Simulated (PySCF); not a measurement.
Ge₂H₆.
InChI=1S/Ge2H6/c1-2/h1-2H3

The closed-shell ground state was solved at several levels (PySCF, density fitting, gas phase). Geometry: PBE0-D3(BJ)/def2-TZVP; no solvent, vibrations or thermal averaging. The calculation is non-relativistic and has no spin–orbit coupling, an omission that weighs most on germanium. The dipole stays under 0.02 D at every level.

```tsv
level	basis functions	HOMO (eV)	LUMO (eV)	gap (eV)
B97-2/pcSseg-2	210	-7.98	0.12	8.10
KT3/pcSseg-2	210	-7.21	-0.68	6.53
PBE0/pcSseg-2	210	-8.21	0.13	8.34
```

**Question.** What might wB97X-D/pcSseg-2 (210 basis functions) give for the same quantities?

**Answer.** HOMO -9.96 eV, LUMO 1.78 eV, gap 11.74 eV.

**Question.** Over all these levels, which gives the widest orbital gap and which the narrowest?

**Answer.** wB97X-D/pcSseg-2 (range-separated hybrid) has the widest, 11.74 eV, and KT3/pcSseg-2 (GGA) the narrowest, 6.53 eV. From the narrowest to the widest the HOMO moves by -2.75 eV and the LUMO by +2.46 eV.

**Question.** In the pcSseg-2 basis, how does the gap go with the fixed share of exact exchange?

**Answer.** KT3 (0 %) 6.53 eV; B97-2 (21 %) 8.10 eV; PBE0 (25 %) 8.34 eV. Each rise in the share widens the gap here.

Wall time of the runs with 8 atoms in the input: B97-2/pcSseg-2 NMR shielding, 28 s; PBE0/pcSseg-2 NMR shielding, 32 s; KT3/pcSseg-2 NMR shielding, 34 s; wB97X-D/pcSseg-2 NMR shielding, 39 s. They ran on one thread of Arm Neoverse N1. This isn't a like-for-like benchmark. The hosts were shared, so the times are rough.
